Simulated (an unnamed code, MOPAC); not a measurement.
drum (HSn)5(n-butylSn)O6(HCO2)6, neutral singlet in the gas phase. In the def2 sets core potentials replace the inner electrons of Sn.

Cartesian coordinates (Å):
```xyz
54

Sn     1.8753    -0.0912    -0.1535
O      0.5733     1.6131    -0.2504
Sn    -1.4794     1.8715     0.2286
O     -2.3329    -0.0721     0.0381
Sn    -1.5030    -2.0306     0.1689
O      0.5543    -1.7766    -0.2989
O      1.3410    -0.0576    -2.2227
Sn     0.5015     1.8953    -2.3662
O     -1.5634     1.6415    -1.8957
Sn    -2.8631    -0.0373    -2.0379
O     -1.5813    -1.7343    -1.9467
Sn     0.4810    -1.9955    -2.4238
O      3.5194     1.3295    -0.6622
O      2.5803     2.6440    -2.2783
C      3.5200     2.2560    -1.5227
H      4.4850     2.8148    -1.6341
O      0.1607     4.0511    -1.9861
O     -1.1335     4.0351    -0.1017
C     -0.4844     4.5869    -1.0383
H     -0.4818     5.7072    -1.0269
O     -3.5605     2.6257     0.1494
O     -4.4920     1.3682    -1.5163
C     -4.4934     2.2700    -0.6283
H     -5.4562     2.8316    -0.5148
O     -4.5081    -1.4399    -1.5617
O     -3.5918    -2.7600     0.0631
C     -4.5202    -2.3699    -0.7033
H     -5.4886    -2.9251    -0.6090
O     -1.1784    -4.1867    -0.2289
O      0.1184    -4.1581    -2.1111
C     -0.5349    -4.7162    -1.1819
H     -0.5456    -5.8363    -1.2062
O      2.5520    -2.7682    -2.3578
O      3.5028    -1.5156    -0.6999
C      3.4950    -2.4137    -1.5901
H      4.4546    -2.9779    -1.7194
H     -1.4111     2.0417     1.9374
H     -1.4413    -2.2585     1.8709
H      0.4160     2.0916    -4.0708
H     -3.2578    -0.0098    -3.7097
H      0.3941    -2.1395    -4.1336
C      2.3613    -0.1035     1.9500
C      1.1291    -0.2157     2.8440
C      1.4523    -0.2286     4.3492
C      2.0794     1.0654     4.8717
H      3.0592    -0.9552     2.0784
H      2.9246     0.8381     2.1005
H      0.4349     0.6301     2.6388
H      0.5696    -1.1428     2.5951
H      0.5105    -0.4328     4.9033
H      2.1247    -1.0880     4.5668
H      2.2485     1.0180     5.9662
H      3.0606     1.2727     4.3974
H      1.4232     1.9384     4.6712
```
Charge 0, spin multiplicity 1.

All levels are single points at this geometry (PBE-D3(BJ)/def2-SVP); Pople sets use spherical d functions. Orbital energies aren't observables, and empty levels follow the basis.

```json
[
 {"level": "CAM-B3LYP-D3(BJ)/def2-SVP in the unnamed code", "HOMO (eV)": "-9.05", "LUMO (eV)": "-0.70", "gap (eV)": "8.35", "dipole (D)": "1.44", "vertical IE, Delta-SCF (eV)": "–"},
 {"level": "PBE-D3(BJ)/def2-SVP in the unnamed code", "HOMO (eV)": "-6.50", "LUMO (eV)": "-2.50", "gap (eV)": "4.00", "dipole (D)": "1.57", "vertical IE, Delta-SCF (eV)": "–"},
 {"level": "PBE0-D3(BJ)/def2-SVP in the unnamed code", "HOMO (eV)": "-7.80", "LUMO (eV)": "-1.72", "gap (eV)": "6.07", "dipole (D)": "1.50", "vertical IE, Delta-SCF (eV)": "–"},
 {"level": "AM1 in MOPAC", "HOMO (eV)": "-8.58", "LUMO (eV)": "0.35", "gap (eV)": "8.93", "dipole (D)": "0.63", "vertical IE, Delta-SCF (eV)": "–"},
 {"level": "PM3 in MOPAC", "HOMO (eV)": "-10.16", "LUMO (eV)": "-1.68", "gap (eV)": "8.48", "dipole (D)": "1.20", "vertical IE, Delta-SCF (eV)": "–"},
 {"level": "PM6 in MOPAC", "HOMO (eV)": "-9.83", "LUMO (eV)": "-1.08", "gap (eV)": "8.75", "dipole (D)": "0.58", "vertical IE, Delta-SCF (eV)": "–"},
 {"level": "PM7 in MOPAC", "HOMO (eV)": "-8.22", "LUMO (eV)": "1.40", "gap (eV)": "9.62", "dipole (D)": "0.78", "vertical IE, Delta-SCF (eV)": "–"}
]
```

The unnamed code is a program for electronic structure.
